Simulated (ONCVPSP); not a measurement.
## Building the ONCV potential for indium (PBEsol, scalar-relativistic).

ONCVPSP 4.0.1 input, shortened (lines: element, Z, core and valence counts, functional; n l f; lmax; l rc ep ncon nbas qcut; lloc lpopt rc5 dvloc0; l nproj debl; icmod fcfact rcfact), PBEsol, scalar-relativistic:

```
  In 49.00    8    3  -116133      upf
    1    0    2.00
    2    0    2.00
    2    1    6.00
    3    0    2.00
    3    1    6.00
    3    2   10.00
    4    0    2.00
    4    1    6.00
    4    2   10.00
    5    0    2.00
    5    1    1.00
    3
    0    1.80    0.00    4    7    4.00
    1    2.50    0.00    4    7    3.00
    2    1.60    0.00    4    9   11.90
    3    2.60    0.07    4    7    4.30
    4    5    1.55    0.00
    0    1    2.10
    1    2    2.50
    2    2    0.70
    3    2    1.10
    3    5.50    1.35
```

Results:

- Cutoffs needed: 40 Ha and 48 Ha (the cutoffs (Ha) at which the residual kinetic energy of the hardest occupied pseudo-wave falls to 1 and 0.1 mHa per electron)
- Ghost test: ghosts flagged at negative energy: s at -55.9 eV; GHOST(+) flagged for d at 12.4 eV, p at 89.0 eV; a true bound ghost makes a file unfit for plane-wave use
- Configuration tests: 2 of 4 tests not solved or not reliable
- rms error of d²Exc/dni dnj: 4.22 mHa without and 0.69 mHa with the model core

Generation and tests took about 6.3 s on one core of a shared server CPU.
